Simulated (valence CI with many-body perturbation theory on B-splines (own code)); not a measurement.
# Fm⁶¹⁺: calculated level list

Calculated by relativistic CI+MBPT: three valence electrons over a frozen Dirac-Fock core [Kr], a basis of 9 s, 9 p, 10 d, 8 f, 5 g, 3 h, 1 i functions for each j, with the one-electron correlation potential Σ1, the two-electron term Σ2, the three-electron term Σ3, Breit, model QED; selected CI, second order for the rest (own B-spline code, finite nucleus).

The last digits are not significant, and no measured levels were compared; by estimate large intervals hold to a few tenths of a per cent, small ones and those within an open d or f shell to about a per cent. The list stops below the first excitations out of the core. Only levels of the ground parity were solved; by the run's estimate the other parity begins above the list, which can be wrong where configurations are misplaced.

Levels 1 to 16 of 16, with energies above the lowest level, (4d3/2^3) J=3/2. "Leading %" is the weight of the configuration and term that name the level; weights of strongly mixed levels are sums over their largest components and can fall short. In the jj column 3d3/2^4 stands for four electrons in 3d with j = 3/2. Lifetimes count E1, E2, E3, M1 and M2 decay at the calculated energies, and are blank where another channel may lead or the interval is too uncertain; long ones can be off by a factor of two.

```csv
No.,Configuration,Term,J,E (eV),Leading %,Leading jj,g,Lifetime
1,4d³,²D,3/2,0.00,43,4d3/2^3 (100 %),0.758,
2,4d³,⁴F,5/2,85.18,78,4d3/2^2 4d5/2 (100 %),1.060,145 ns
3,4d³,⁴P,3/2,88.38,38,4d3/2^2 4d5/2 (100 %),1.150,186 ns
4,4d³,²H,9/2,91.37,50,4d3/2^2 4d5/2 (100 %),1.021,
5,4d³,²G,7/2,91.71,51,4d3/2^2 4d5/2 (99 %),1.028,102 μs
6,4d³,⁴P,1/2,91.78,55,4d3/2^2 4d5/2 (100 %),1.769,502 ns
7,4d³,²D,5/2,106.26,52,4d3/2^2 4d5/2 (99 %),1.198,2.26 μs
8,4d³,⁴F,7/2,175.51,73,4d3/2 4d5/2^2 (100 %),1.140,86.5 ns
9,4d³,⁴F,9/2,178.82,47,4d3/2 4d5/2^2 (100 %),1.127,146 ns
10,4d³,⁴P,3/2,181.29,40,4d3/2 4d5/2^2 (100 %),1.091,80.2 ns
11,4d³,²P,1/2,183.17,55,4d3/2 4d5/2^2 (100 %),1.550,118 ns
12,4d³,⁴P,5/2,183.23,49,4d3/2 4d5/2^2 (99 %),1.336,136 ns
13,4d³,²H,11/2,184.41,100,4d3/2 4d5/2^2 (100 %),1.081,388 ns
14,4d³,²F,7/2,189.34,73,4d3/2 4d5/2^2 (100 %),1.073,306 ns
15,4d³,²F,5/2,189.64,46,4d3/2 4d5/2^2 (99 %),1.068,235 ns
16,4d³,²D,3/2,201.77,85,4d3/2 4d5/2^2 (99 %),0.845,185 ns
```

The ionisation energy to 4d² ³F2 of the next ion comes out as 4071.8 eV (NIST: 4070 ± 12 eV (theoretical)). All 16 levels together are meant to be complete up to 209.16 eV.

The calculation behind this took 99 s of wall time on one thread of Arm Neoverse N1. The host was shared with other jobs, which can slow a run.
